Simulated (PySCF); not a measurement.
**Substituent chemical shifts**

Parent skeleton `[CH:1]#[C:2][CH:3]([CH3:4])[SiH2:5][CH3:6]`; one hydrogen on atom 3 is replaced by X. Hydrogens on one atom are averaged.

Method: geometry from GFN2-xTB, shieldings: GIAO PBE0/pcSseg-1, in PySCF 2.14.0 with density-fitted response routines (equivalent nuclei averaged, gas phase, single conformer, non-relativistic Hamiltonian).

Referencing at the same level of theory: TMS for 13C (σ = 186.93 ppm) and 29Si (σ = 349.16 ppm) and 1H (σ = 31.72 ppm).

Question: Give δ (ppm) for X = C(S)CH3, COOH, NMe2, isopropenyl, SO3H, CHF2, Cl, N(SiH3)2, ethynyl.

Answer: 
```csv
X,SMILES,C1,C2,C3,C4,Si5,C6,H(C1),H(C4),H(Si5)
C(S)CH3,C#C[C@](C)([SiH2]C)C(C)=S,85.0,91.5,53.2,28.9,0.1,-6.9,2.37,1.89,4.20
COOH,C#C[C@@](C)([SiH2]C)C(=O)O,79.9,88.4,29.7,21.8,-17.2,-8.6,1.94,1.63,4.40
NMe2,C#C[C@@](C)([SiH2]C)N(C)C,81.8,87.5,45.6,26.9,-24.0,-10.2,1.96,1.49,4.28
isopropenyl,C#C[C@@](C)([SiH2]C)C(=C)C,79.2,94.6,30.5,25.1,-30.2,-8.6,1.88,1.53,4.16
SO3H,C#C[C@@](C)([SiH2]C)S(=O)(=O)O,84.2,84.9,55.4,19.8,-29.9,-6.7,2.09,1.81,4.65
CHF2,C#C[C@](C)([SiH2]C)C(F)F,79.6,89.4,29.1,21.9,-31.2,-6.8,1.76,1.41,4.25
Cl,C#C[C@](C)(Cl)[SiH2]C,84.9,90.4,51.6,32.2,-23.7,-8.1,2.39,1.91,4.29
N(SiH3)2,C#C[C@@](C)([SiH2]C)N([SiH3])[SiH3],85.8,92.3,42.5,30.4,-44.9,-7.5,2.31,1.84,4.38
ethynyl,C#CC(C)(C#C)[SiH2]C,76.9,90.4,14.7,27.5,-23.0,-8.2,1.75,1.64,4.24
```

Question: Which position responds most, and to which substituents?

Answer: Si5: from -44.9 ppm with N(SiH3)2 to 0.1 ppm with C(S)CH3.

Time and hardware: 9 timed runs behind this (PBE0/pcSseg-1 NMR shielding; inputs of 16 to 24 atoms) needed 48 s to 2.8 min of wall time each (median 1.8 min), on one thread of Arm Neoverse N1 or Intel Xeon at 2.5 GHz. The hosts were shared, so the times are rough.
